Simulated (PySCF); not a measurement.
Static response to an electric field

Species: C₃H₃NSe.
Atom-mapped SMILES: `[cH:1]1[cH:2][n:3][se:4][cH:5]1` (hydrogens: H6 on C1; H7 on C2; H8 on C5)

Structure used (PBE0-D3(BJ)/def2-SVP), in Å, numbered top down from 1:
```xyz
8
C3H3NSe angstrom
C     -0.4164   -0.5936   -0.1317
C      0.9807   -0.5274    0.1705
N      1.5400    0.6376    0.3602
Se     0.2869    1.9251    0.1712
C     -0.9947    0.6437   -0.1803
H     -0.9553   -1.5269   -0.3029
H      1.6158   -1.4178    0.2521
H     -2.0390    0.8782   -0.3882
```

Level: B3LYP/def2-SVPD (PySCF), static field, nuclei fixed, core orbitals frozen in the response. The polarisability tensor in these axes (au):

```
x   65.99 -1.25  4.73
y   -1.25 82.93  2.12
z    4.73  2.12 44.60
```

Give the principal values, the mean and the anisotropy Δα = √{½[(α1 − α2)² + (α2 − α3)² + (α1 − α3)²]}.

Principal values 43.46, 66.96 and 83.11 au; mean 64.51 au = 9.56 Å³ = 10.64 × 10⁻⁴⁰ C²·m²/J; Δα = 34.53 au (54 % of the mean).

What is the dipole moment, and where does it point?

(-2.19, -0.65, -0.50) D, 2.33 D in size, pointing from the negative to the positive side. Measured along this direction, the outermost atoms are N3 at the negative end and H8 at the positive end.

Find the Langevin capture rate constant for NH4+ (18.034 u) meeting this molecule (132.943 u), k = 2.342 × 10⁻⁹ cm³/s × √(α in Å³ / reduced mass in u).

The reduced mass is 15.88 u, so k = 1.82 × 10⁻⁹ cm³/s. The formula leaves out the permanent dipole, which adds to the capture rate.

What would n − 1 = 2πNα be for an ideal gas of these molecules at 400 K and 1 atm, electronic part alone?

N = p/kT = 1.8347 × 10¹⁹ cm⁻³, so n − 1 = 2π × N × 9.56 × 10⁻²⁴ cm³ = 1102 × 10⁻⁶ at long wavelengths, for an ideal gas.

How large is μ²/3kT at 400 K beside α?

In Gaussian units μ²/3kT = 32.91 Å³ against 9.56 Å³, a ratio of 3.44; the Debye molar polarisation (4π/3)N_A(α + μ²/3kT) is 107.1 cm³/mol, leaving out the vibrational part.

Geometry: PBE0-D3(BJ)/def2-SVP; no solvent, vibrations or thermal averaging. The calculation is non-relativistic, for selenium too.

The TDDFT B3LYP/def2-SVPD run behind this (8 atoms in its input) took 1.9 min on one thread (processor not recorded).
